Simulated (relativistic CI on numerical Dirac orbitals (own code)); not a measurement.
# Inner-shell lines of Hf52+

These numbers are calculated, not measured: Dirac-Coulomb-Breit CI, separate exchange-only KLI orbitals for each configuration, QED by a radiative potential, unscaled Slater integrals (own radial code, finite nucleus).

Configuration list (outside the closed core 2s2 2p6 3s2 3p6): 1s²3d², 1s3d²4p. Levels of other configurations are missing.

The table holds the strongest lines. The upper levels have an inner-shell vacancy. Auger decay, open to those above the ionisation limit, is not computed, and radiative decays to configurations outside the model are missing too. Absolute energies can be off by a few tenths of a per cent, so close lines can change order. LS names give the leading component, which can be well under half, for lower levels too. Brackets number the levels in order of energy.

```
 E (eV)              Upper           Lower   A (s⁻¹)  gA (s⁻¹)
66045.3  1s3d²4p ³G°3 [10]  1s²3d² ³F2 [1]  7.12e+14  4.98e+15
66049.6  1s3d²4p ⁵G°2 [11]  1s²3d² ³F2 [1]  5.52e+14  2.76e+15
66050.7  1s3d²4p ³G°5 [23]  1s²3d² ¹G4 [5]  6.81e+14  7.49e+15
66051.3  1s3d²4p ⁵G°4 [16]  1s²3d² ³F3 [3]  6.91e+14  6.22e+15
66053.1  1s3d²4p ³F°3 [17]  1s²3d² ³F3 [3]  6.17e+14  4.32e+15
66053.2  1s3d²4p ³D°3 [21]  1s²3d² ³P2 [4]  6.76e+14  4.73e+15
66054.2  1s3d²4p ³F°4 [26]  1s²3d² ¹G4 [5]  6.51e+14  5.86e+15
66055.0  1s3d²4p ⁵D°2 [29]  1s²3d² ³P1 [6]  6.09e+14  3.05e+15
66055.3  1s3d²4p ³D°2 [18]  1s²3d² ³F3 [3]  6.63e+14  3.32e+15
66057.1  1s3d²4p ³G°3 [30]  1s²3d² ¹G4 [5]  6.57e+14  4.60e+15
66057.4  1s3d²4p ⁵D°4 [41]  1s²3d² ³F4 [7]  5.50e+14  4.95e+15
66057.5  1s3d²4p ³G°5 [42]  1s²3d² ³F4 [7]  6.84e+14  7.53e+15
66058.1  1s3d²4p ³D°3 [46]  1s²3d² ³P2 [8]  7.10e+14  4.97e+15
66058.1  1s3d²4p ³P°2 [47]  1s²3d² ³P2 [8]  5.81e+14  2.90e+15
66059.2  1s3d²4p ³D°3 [44]  1s²3d² ³F4 [7]  6.82e+14  4.77e+15
66166.2  1s3d²4p ³D°1 [37]  1s²3d² ³F2 [1]  1.50e+15  4.49e+15
66167.8  1s3d²4p ³F°2 [38]  1s²3d² ³F2 [1]  1.25e+15  6.23e+15
66168.6  1s3d²4p ³D°1 [43]  1s²3d² ³P0 [2]  1.50e+15  4.51e+15
66169.3  1s3d²4p ³G°3 [39]  1s²3d² ³F2 [1]  1.39e+15  9.74e+15
66170.0  1s3d²4p ³D°3 [68]  1s²3d² ³P2 [4]  1.09e+15  7.61e+15
66171.2  1s3d²4p ¹G°4 [73]  1s²3d² ¹G4 [5]  1.18e+15  1.06e+16
66171.2  1s3d²4p ³G°4 [57]  1s²3d² ³F3 [3]  1.32e+15  1.19e+16
66171.2  1s3d²4p ³D°2 [76]  1s²3d² ³P1 [6]  1.29e+15  6.46e+15
66171.5  1s3d²4p ³F°3 [58]  1s²3d² ³F3 [3]  1.35e+15  9.43e+15
66171.6  1s3d²4p ³D°2 [59]  1s²3d² ³F3 [3]  1.45e+15  7.26e+15
66171.7  1s3d²4p ¹D°2 [70]  1s²3d² ³P2 [4]  8.85e+14  4.42e+15
66173.0  1s3d²4p ¹H°5 [75]  1s²3d² ¹G4 [5]  1.40e+15  1.54e+16
66174.7  1s3d²4p ³F°4 [86]  1s²3d² ³F4 [7]  1.44e+15  1.30e+16
66175.1  1s3d²4p ¹F°3 [78]  1s²3d² ¹G4 [5]  1.24e+15  8.65e+15
66175.3  1s3d²4p ³G°5 [87]  1s²3d² ³F4 [7]  1.44e+15  1.59e+16
66175.6  1s3d²4p ³D°3 [95]  1s²3d² ³P2 [8]  1.11e+15  7.76e+15
66176.5  1s3d²4p ¹P°1 [99]  1s²3d² ¹S0 [9]  1.53e+15  4.58e+15
66176.7  1s3d²4p ³D°3 [89]  1s²3d² ³F4 [7]  1.07e+15  7.48e+15
66177.8  1s3d²4p ¹P°1 [96]  1s²3d² ³P2 [8]  1.05e+15  3.15e+15
66178.1  1s3d²4p ¹D°2 [97]  1s²3d² ³P2 [8]  1.37e+15  6.85e+15
```

Timing: the calculation behind this took 0.23 s of wall time on one thread (processor not recorded).
